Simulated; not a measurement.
Isolated molecules relaxed with PBE0-D4/def2-TZVP; ΔE leaves out vibrations. CCSD(T)/CBS is the MP2 limit (def2-TZVPP, def2-QZVPP) plus CCSD(T) − MP2 in def2-TZVPP, frozen cores. This one scheme is used for every species, atoms too. DFT in def2-TZVPP. Open shells (•) are unrestricted, without spin–orbit coupling. For Ge outer-core shells are correlated without core-valence functions, so the limit isn't a true one: a few kJ/mol of doubt a bond, and 10 to 20 or more in all where bonds break to atoms. Scalar relativity is left out up to krypton.

Consider the hydrogen abstraction from a C–H bond: `[CH3][GeH]([CH3])[CH3]` + H• → `[CH2][GeH]([CH3])[CH3]`• + H₂.

```csv
species,CAM-B3LYP-D4 energy (Eh)
`[CH3][GeH]([CH3])[CH3]`,-2197.45822
H•,-0.49881
`[CH2][GeH]([CH3])[CH3]`•,-2196.78692
H₂,-1.17164
```

Work out ΔE.

ΔE = (-2196.78692) + (-1.17164) − (-2197.45822) − (-0.49881) = -0.00153 Eh = -1.0 kcal/mol. CCSD(T)/CBS gives 0.0 kcal/mol.

What do rigid-rotor, harmonic-oscillator terms from PBE0-D4/def2-TZVP frequencies (298.15 K, 1 bar) make of the CCSD(T)/CBS value? (Estimate.)

The program gave: ΔZPE = -2.4 kcal/mol, ΔH = -1.7 kcal/mol, ΔS = 40 J/(mol·K), ΔG = -4.5 kcal/mol. Open shells count their whole term as degenerate. Modes under 50 cm⁻¹ make the entropy rough.

Largest T1 diagnostic among the species: 0.011.

In def2-TZVPP, CCSD(T) changes the Hartree–Fock value by +1.5 kcal/mol (the triples alone add +1.1 kcal/mol) and MP2 changes it by +6.6 kcal/mol. Leaving LDA and LC-ωPBE aside and taking each functional with its dispersion term where it has one, the values, not all of them listed here, spread over 5.6 kcal/mol, from BLYP-D4 to PBE-QIDH. LDA lies +4.3 kcal/mol from PBE without D4.

Wall times of runs on species here (2 to 14 atoms): CCSD(T)/def2-QZVPP single point, 0.15 s on 2 threads; PBE0-D4/def2-TZVP vibrational analysis (3 runs), 0.15 s to 2.5 min each on 2 to 4 threads, plus one NVIDIA H100 GPU for one of the runs. The processor was Intel Xeon Platinum 8488C (where recorded). Some hosts and some GPUs were shared, so the times are rough. The program was a development build.
